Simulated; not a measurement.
The numbers below are computed, except where a source is named.
Q: Species: Hs88+. Configuration: [Ar] 3d2. Code: a radial shooting solver on a logarithmic mesh with Libxc functionals. Model: Dirac Kohn-Sham, BLYP, spin-unpolarised, spherical densities, finite nucleus; open shells fill j = l - 1/2 first; Fermi nuclear charge, rms radius 5.97 fm (estimated from 0.836 A^(1/3) + 0.57 fm). Some entries of the table are withheld. Estimate them.

orbital  occ.  eigenvalue (hartree)  <r> (bohr)  <r^2> (bohr^2)
1s1/2       2             -6681.954     0.01052             (1)
2s1/2       2             -1570.955     0.04295        0.002262
2p1/2       2                   (2)     0.03367        0.001478
2p3/2       4                   (3)     0.04611        0.002592
3s1/2       2             -605.3241      0.1092         0.01379
3p1/2       2             -592.3241      0.1007         0.01198
3p3/2       4             -504.7399      0.1202         0.01683
3d3/2       2             -487.6114      0.1018         0.01204
3d5/2       0             -471.0068      0.1072         0.01325
4s1/2       0                   (4)      0.2115         0.05079
4p1/2       0             -307.3346         (5)         0.04785
4p3/2       0             -273.9630         (6)         0.06147
4d3/2       0             -266.4565      0.2154         0.05347
4d5/2       0             -259.8604      0.2225         0.05688

A: 
(1) 1s1/2 <r^2> (bohr^2): 0.0001600
(2) 2p1/2 eigenvalue (hartree): -1538.843
(3) 2p3/2 eigenvalue (hartree): -1210.333
(4) 4s1/2 eigenvalue (hartree): -313.0566
(5) 4p1/2 <r> (bohr): 0.2043
(6) 4p3/2 <r> (bohr): 0.2322

Time and hardware: the run behind this took 0.08 s of wall time on one thread (processor not recorded).
